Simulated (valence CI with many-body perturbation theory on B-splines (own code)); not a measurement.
# Questions on No LXX

Level of theory: relativistic CI+MBPT: five valence electrons over a frozen Dirac-Fock core [Ar] 3d10, radial functions for each j: 9 s, 9 p, 8 d, 6 f, 3 g, 1 h, with the one-electron correlation potential Σ1, the two-electron term Σ2, the three-electron term Σ3, Breit, model QED; selected CI, second order for the rest (own B-spline code, finite nucleus).

No measured spectrum was set against this ion. As an estimate, large intervals hold to a few tenths of a per cent, small ones and those within an open d or f shell to about a per cent. Among the levels kept, up to 550 cm⁻¹ of a level comes from second order outside the variational space, and about a tenth of that is noise between levels of different J, which matters for small intervals.

Levels are named by their leading jj configuration (3d3/2^4 stands for four electrons in 3d with j = 3/2), which in mixed levels can hold well under half, so a name can repeat and another be missing.

Rates and lifetimes use the calculated energies. Strong lines usually hold to 10 to 20 %, long lifetimes can be off by a factor of two.

Q: What is the ground level?

A: (4s^2 4p1/2^2 4p3/2) J=3/2, composition 49 % 4s2.4p3 2P° + 27 % 4s2.4p3 2D° + 23 % 4s2.4p3 4S°, g = 1.331.

Q: How well does LS coupling describe the low levels?

A: Among the lowest 20 levels the leading LS term, summed over configurations, holds 55 % on average. For single configurations the figures are 54 % in LS and 98 % in jj coupling. Terms mix most in the J = 5/2 level at 377.6 eV, where the leading one holds 36 %.

Q: Among levels below 1217.9 eV, which E1 lines absorb most strongly from the ground level?

A: to (4s^2 4p1/2 4p3/2 4d3/2) J=5/2 at 1.496 nm, f = 0.875; to (4s^2 4p1/2 4p3/2 4d3/2) J=3/2 at 1.489 nm, f = 0.847; to (4s 4p1/2^2 4p3/2^2) J=3/2 at 1.659 nm, f = 0.355.

Q: What are the static dipole polarisabilities of the lowest levels?

A: (4s^2 4p1/2^2 4p3/2) J=3/2 0.00544 (tensor 0.00023) bohr³, of which the core gives 0.000423.

Q: What is the ionisation energy?

A: 5113 eV; NIST lists 5110 ± 50 eV (theoretical).

Q: Where does the other parity begin?

A: At (4s^2 4p1/2^2 4d3/2) J=3/2, 258.7 eV.

Q: Name the longest-lived excited levels whose lifetime is computed, and their main decay.

A: (4s^2 4p1/2 4p3/2 4d5/2) J=9/2 at 912.5 eV lives 3.84 ns, mostly by E2 to (4s^2 4p1/2^2 4d5/2) J=5/2; (4s^2 4p1/2 4p3/2^2) J=5/2 at 547.8 eV lives 2.07 ns, mostly by E2 to (4s^2 4p1/2^2 4p3/2) J=3/2; (4s^2 4p1/2 4p3/2^2) J=1/2 at 558.9 eV lives 1.08 ns, mostly by M1 to (4s^2 4p1/2^2 4p3/2) J=3/2.

Timing: the run behind this took 7 min of wall time on one thread of Arm Neoverse N1. The host was shared with other jobs.
